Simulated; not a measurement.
The numbers below are computed, except where a source is named.
Isoelectronic series with 7 electrons, all held in the configuration [He] 2s2 2p3, which need not be the ground one along the series. Code: a radial shooting solver on a logarithmic mesh with Libxc functionals. Model: scalar-relativistic Kohn-Sham, PBEsol, spin-polarised, spherical densities, finite nucleus; open shells are filled with parallel spins first (spin-orbit coupling, left out, can overturn this in heavy ions); Fermi nuclear charge, rms radius of each element as measured or else 0.836 A^(1/3) + 0.57 fm. Total energies (hartree) and mean radii <r> (bohr) (* marks an orbital that is empty in some or all of the ions):

ion    E (hartree)  3s up*  2p down*    2p up  2s down
As26+  -1651.82399  0.4559    0.1668   0.1656   0.1934
Nb34+  -2611.26876  0.3547    0.1306   0.1298   0.1515
In42+  -3806.88143  0.2889    0.1069   0.1064   0.1237
La50+   -5252.9249  0.2423   0.09022  0.08986   0.1038
Tb58+   -6968.1516  0.2074   0.07774  0.07747  0.08868
Ta66+   -8977.1455  0.1802   0.06803  0.06783  0.07676
Tl74+  -11312.7567  0.1581   0.06025  0.06009  0.06700
Ac82+  -14018.8801  0.1396   0.05385  0.05372  0.05880
Bk90+  -17156.5642  0.1239   0.04847  0.04837  0.05171
Db98+  -20812.0754  0.1101   0.04388  0.04380  0.04543

Run times: 10 timed runs behind this needed 0.06 to 2.5 s of wall time each (median 0.07 s), on one thread of Arm Neoverse V2. The hosts were shared with other jobs, which can slow a run.
